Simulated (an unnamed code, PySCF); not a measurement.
C2H3ClF2Si, SMILES C(=C/F)/[Si@H](F)Cl.

The structure is a stationary point at PBE0-D3(BJ)/def2-SVP. The structure was generated by enumeration; whether it is a known compound was not checked. Other conformers were not sampled.

Vertical ionisation energy (IE) and electron affinity (EA) in eV. Rows of orbital energies are one-electron estimates. Where ΔSCF, EOM or ADC give a negative EA the extra electron is unbound and the value depends on the basis.

```json
[
 {"level": "−ε(HOMO), −ε(LUMO), r2SCAN/def2-TZVP (PySCF)", "IE": "?", "EA": "?"},
 {"level": "−ε(HOMO), −ε(LUMO), PBE/def2-TZVP (PySCF)", "IE": "7.12", "EA": "2.08"},
 {"level": "ΔSCF, PBE0/def2-SVPD (unnamed code), final states of multiplicity 2 and 2", "IE": "10.65", "EA": "-0.60"},
 {"level": "ΔSCF, PBE/def2-SVPD (unnamed code), final states of multiplicity 2 and 2", "IE": "10.30", "EA": "-0.55"}
]
```

### Question
Complete the blanks. (The exact figures need the calculation; the answer reports its results.)

### Answer

- −ε(HOMO), −ε(LUMO), r2SCAN/def2-TZVP (PySCF), IE: 7.39
- −ε(HOMO), −ε(LUMO), r2SCAN/def2-TZVP (PySCF), EA: 1.88

### Question
What vertical singlet–triplet gap does ΔSCF give with PBE0/def2-SVPD (unnamed code) and with PBE/def2-SVPD (unnamed code)? (An estimate is asked for; the answer gives what the named calculation found.)

### Answer
4.12 and 4.23 eV (triplet above singlet where positive).
